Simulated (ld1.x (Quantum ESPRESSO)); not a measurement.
Building the TM potential for protactinium (PBE, scalar-relativistic).

Input for ld1.x (Quantum ESPRESSO) 7.5:

```
&input
   title='Pa', zed=91., rel=1, dft='PBE', iswitch=3,
   config='[Rn] 5f2 6d2 7s1 7p0',
   nld=4, rlderiv=4.55, eminld=-5.0, emaxld=5.0, deld=0.02
 /
 &inputp
   pseudotype=2, tm=.true., lloc=1,
   nlcc=.true.,
   file_pseudopw='Pa.UPF', file_wfcaegen='ae.wfc', file_wfcncgen='nc.wfc', file_beta='beta', file_chi='chi'
 /
4
6S  1  0   2.00   0.00  2.45  2.45  0.0
6D  3  2   2.00   0.00  4.20  4.20  0.0
5F  4  3   2.00   0.00  1.50  1.50  0.0
6P  2  1   6.00   0.00  3.30  3.30  0.0
 &test
   configts(1)='5f2 6s2 6p6 6d2 7s1 7p0'
 /
```

Command:

```bash
ld1.x < Pa.in > Pa.out
```

The program printed (shortened: banner, matrices, multipoles, cross overlaps and the repeated all-electron block are left out):

```
[... start of the log left out ...]

      Wfc   6S  rcut= 2.433  Using Troullier-Martins method

      Wfc   6D  rcut= 4.217  Using Troullier-Martins method

      Wfc   5F  rcut= 1.513  Using Troullier-Martins method

       Warning: n=2, l=0 expected 1 nodes, found 2
       Setting wfc to zero for this iteration
       (This warning will only be printed once per wavefunction)

     ------------------- End of pseudopotential generation -------------------

     Computing logarithmic derivative in   4.57410

       Warning: n=4, l=3 expected 0 nodes, found 1
       Setting wfc to zero for this iteration
       (This warning will only be printed once per wavefunction)

       Warning: n=1, l=0 expected 0 nodes, found 1
       Setting wfc to zero for this iteration
       (This warning will only be printed once per wavefunction)

       Warning: n=2, l=1 expected 0 nodes, found 1
       Setting wfc to zero for this iteration
       (This warning will only be printed once per wavefunction)

     [... 2 repeated lines left out ...]
       (This warning will only be printed once per wavefunction)

 %%%%%%%%%%%%%%%%%%%%%%%%%%%%%%%%%%%%%%%%%%%%%%%%%%%%%%%%%%%%%%%%%%%%%%%%%%%%%%
     Error in routine run_pseudo (1):
     Errors in PS-KS equation
 %%%%%%%%%%%%%%%%%%%%%%%%%%%%%%%%%%%%%%%%%%%%%%%%%%%%%%%%%%%%%%%%%%%%%%%%%%%%%%

     stopping ...
```

The run stopped because the pseudo-atom solver did not find the valence states with the expected number of nodes, which is the usual sign of a ghost state.

The run took about 0.56 s on one core of a shared server CPU.
